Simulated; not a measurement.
`NCB(N)O` + H₂ → `CB(N)O` + NH₃  (hydrogenolysis of a C–N bond)

Computed with an electronic-structure code on PBE0-D4/def2-TZVP structures; ΔE is electronic, products minus reactants. CCSD(T)/CBS is the MP2 limit (def2-TZVPP, def2-QZVPP) plus CCSD(T) − MP2 in def2-TZVPP, frozen cores. This one scheme is used for every species. Functionals use def2-TZVPP. Each species was taken in one conformer, which may not be the lowest.

(1) Is it downhill or uphill in electronic energy at CCSD(T)/CBS, and by how much? (An estimate is asked.)

(2) What do these levels give: r2SCAN-D4, ωB97X-V, r2SCAN, HF/def2-TZVPP, HF/def2-QZVPP, MP2/def2-QZVPP? (Estimate.)

Largest T1 diagnostic among the species: 0.011.

Results:

(1) The program gave: Downhill: ΔE = -1.04 eV.

(2) The calculation gave: r2SCAN-D4 -1.01, ωB97X-V -0.99, r2SCAN -1.03, HF/def2-TZVPP -1.21, HF/def2-QZVPP -1.22, MP2/def2-QZVPP -1.03 eV.

In def2-TZVPP, CCSD(T) changes the Hartree–Fock value by +0.19 eV (the triples alone add +0.04 eV) and MP2 changes it by +0.19 eV. From PBE to PBE0 (25 % exact exchange), in def2-TZVPP and without D4, ΔE moves by −0.04 eV.

Wall-clock times of runs on species here (2 to 12 atoms): PBE0-D4/def2-TZVPP single point (4 runs), 0.05 to 2.5 s each on 2 to 4 threads; MP2/def2-QZVPP single point, 21 s on 4 threads. They ran on AMD EPYC 7R13 or Arm Neoverse V1 (where recorded). Some hosts were shared with other jobs. The program was a development build.
